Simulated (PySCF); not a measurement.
HFGe (SMILES [F][GeH]), singlet, geometry from GFN2-xTB; WB97X/6-31G*, TDA (PySCF).

Starting point, a job that works:

The PySCF input:
```python
from pyscf import gto, scf, dft, tdscf

mol = gto.Mole()
mol.atom = '''
    Ge   -0.120341   -0.212233    0.298354
    H    -0.923906   -1.123377   -0.827898
    F     0.530537    0.879427   -0.968825
'''
mol.basis = '6-31g*'
mol.charge = 0
mol.spin = 0
mol.verbose = 4
mol.build()

mf = dft.RKS(mol)
mf.xc = 'wb97x'
mf.kernel()
td = mf.TDA()
td.nstates = 5
td.kernel()
td.analyze()
```

It converges to -2177.17566 Eh.

Edit:
```diff
 td.nstates = 5
+td.analyze()
 td.kernel()
-td.analyze()
```

Problem. What happens when this is run?

Solution. td.analyze() was called ahead of td.kernel(). The run stops with an error: `TypeError: unsupported operand type(s) for *: 'NoneType' and 'float'`.

Edit:
```diff
 td = mf.TDA()
-td.nstates = 5
+td.nstate = 5
 td.kernel()
```

Problem. What happens when this is run?

Solution. td.nstate is no attribute, so the default of three states ran. The run ends without an error and gives excitation energies of 3.08, 6.01, 6.44 eV, where the correct input gives 3.08, 6.01, 6.44, 6.96, 7.50 eV.

Edit:
```diff
 '''
-mol.basis = '6-31g*'
+mol.basis = 'sto-3g'
 mol.charge = 0
```

Problem. What does the program do after this edit?

Solution. A minimal basis was used for excited states. The run ends without an error and gives excitation energies of 1.02, 1.10, 1.35, 1.47, 1.58 eV, where the correct input gives 3.08, 6.01, 6.44, 6.96, 7.50 eV.
